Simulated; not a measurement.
Reactions of C₂H₆Si (`C1C[SiH2]1`).

Calculated with an electronic-structure code (gas phase, PBE0-D4/def2-TZVP geometries, no zero-point term in ΔE). CCSD(T)/CBS adds triple-zeta CCSD(T) − MP2 to the extrapolated MP2 energy (def2 sets, frozen cores). This one scheme is used for every species, atoms too. DFT in def2-TZVPP. Open shells (•) are unrestricted, without spin–orbit coupling. Spin–orbit coupling would lower the free atoms: a little for C, Si. Bonds to Br, Ga are less sure, by a few kJ/mol each and by 10 to 20 or more in all where they break to atoms, as the def2 sets lack core-valence functions. Scalar relativity is left out up to krypton. Each species was taken in one conformer, which may not be the lowest.

| reaction | ωB97M-V (kcal/mol) |
| --- | --- |
| `C1C[SiH2]1` → `C=C[SiH3]` | -6.4 |
| `C1C[SiH2]1` + `[NH2][GaH][Br]` → `Br[SiH]1CC1` + `[NH2][GaH2]` | 10.6 |
| `C1C[SiH2]1` → 2 C• + 6 H• + Si• | 768.4 |
| `C1C[SiH2]1` + `F[Si](F)(S)S` → `S[SiH]1CC1` + `F[SiH](F)S` | 1.4 |
| `C1C[SiH2]1` + `C[SiH](O)P` → `P[SiH]1CC1` + `C[SiH2]O` | -0.5 |
| `C1C[SiH2]1` + `[OH][Ga]([Cl])[Cl]` → `Cl[SiH]1CC1` + `[OH][GaH][Cl]` | 1.8 |
| `C1C[SiH2]1` → `CC[SiH]` | 14.7 |
| `C1C[SiH2]1` + `BC[N](B)[AlH2]` → `BC[SiH]1CC1` + `B[NH][AlH2]` | -24.9 |
| `C1C[SiH2]1` + `P[SiH2]Cl` → `Cl[SiH2][SiH]1CC1` + PH₃ | 3.2 |
| `C1C[SiH2]1` → `C[Si]C` | 0.8 |

Question: Give the CCSD(T)/CBS values in the same order. (Estimate.)

Answer: Computed: -8.3, 10.9, 765.4, 0.8, -0.8, 2.5, 15.1, -24.8, 2.6, 1.4 kcal/mol.

Largest T1 diagnostic: 0.014, for `[NH2][GaH2]`.

Wall-clock times of runs on species here (4 to 14 atoms): PBE0-D4/def2-TZVPP single point (22 runs), 0.45 to 6 s each; wB97M-V/def2-TZVPP single point (22 runs), 1.4 to 22 s each; PBE0-D4/def2-TZVP relaxation (22 runs), 2.3 to 67 s each; PBE0-D4/def2-TZVP vibrational analysis (19 runs), 8.5 s to 4.2 min each. They ran on 2 to 4 threads of various AMD EPYC, Arm Neoverse and Intel Xeon processors (where recorded). Some hosts were shared with other jobs. The program was a development build.
